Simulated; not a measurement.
Polarisabilities and homonuclear dispersion coefficients (atomic units). Level of theory: scalar-relativistic Kohn-Sham, LDA (Slater exchange, Perdew-Wang correlation), spin-polarised, spherical densities, finite nucleus; open shells are filled with parallel spins first (spin-orbit coupling, left out, can overturn this in heavy ions); Fermi nuclear charge, rms radius of each element as measured or else 0.836 A^(1/3) + 0.57 fm (a radial shooting solver on a logarithmic mesh with Libxc functionals). Response by self-consistent Sternheimer equations with the Hartree and adiabatic LDA kernel, the relativistic mass of each level held fixed and spin-orbit coupling left out. For heavy and open-shell atoms this level of theory can miss by tens of per cent. "Uncoupled" leaves out the induced potential. Quadrupole and octupole values are given only where no p, d or f shell is open.

| species | configuration | alpha1 (bohr^3) | alpha1, uncoupled | alpha2 (bohr^5) | alpha3 (bohr^7) | C6 | C8 | recommended alpha1 |
|---|---|---|---|---|---|---|---|---|
| Nb+ | [Kr] 4d4 | 28.23 | 39.70 | - | - | 183.2 | - | - |
| Rf | [Rn] 5f14 6d2 7s2 | 101.2 | 203.9 | - | - | 1222 | - | 112 +/- 10 |
| Po | [Hg] 6p4 | 48.35 | 75.91 | - | - | - | - | 44 +/- 4 |
| Sr2+ | [Kr] | 5.933 | 9.381 | 18.03 | 115.3 | 29.52 | 501.7 | - |
| Pb+ | [Hg] 6p1 | 26.51 | 43.25 | - | - | 226.0 | - | - |
| Co | [Ar] 3d7 4s2 | 49.20 | 89.60 | - | - | 405.7 | - | 55 +/- 4 |

Recommended values: Schwerdtfeger and Nagle, table of static dipole polarisabilities (2023 update), measured or computed.

Time and hardware: 6 timed runs behind this needed 0.79 to 2.4 s of wall time each (median 1.4 s), on one thread (processor not recorded).
